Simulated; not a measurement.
Spin states of iminoborane, started from a rough parent molecule geometry. Each multiplicity (1, 3) was relaxed separately from this start (or a copy with other small noise):

```xyz
4

B      0.5732    -0.0035     0.0390
N     -0.6482    -0.0282    -0.0328
H      1.6818     0.0578     0.0427
H     -1.6068    -0.0261    -0.0489
```

Charge 0. Energies are electronic, without zero-point terms. Runs at multiplicity 5 are not shown (unconverged, doubtful or too high), so this orders the listed states alone. The multiplicity alone is fixed; the spatial state is the one that the search reached.

Problem. Which multiplicity is lowest with r2SCANh/def2-TZVP (unrestricted), and by how much?

Solution. Singlet < triplet. The singlet lies lowest; the triplet follows 87.3 kcal/mol above it.

| state | ΔE (kcal/mol) | <S²> | point group | bonding | Hessian |
|---|---|---|---|---|---|
| singlet | 0.0 | 0.00 | C∞v | same bonds | minimum |
| triplet | 87.3 | 2.01 | Cs | same bonds | minimum |

- singlet: Distances (Å): B1–N2 1.232, B1–H3 1.168, N2–H4 0.990; angles (°): N2–B1–H3 180.0, B1–N2–H4 180.0.
- triplet: Distances (Å): B1–N2 1.377, B1–H3 1.215, N2–H4 1.011; angles (°): N2–B1–H3 112.7, B1–N2–H4 139.8.
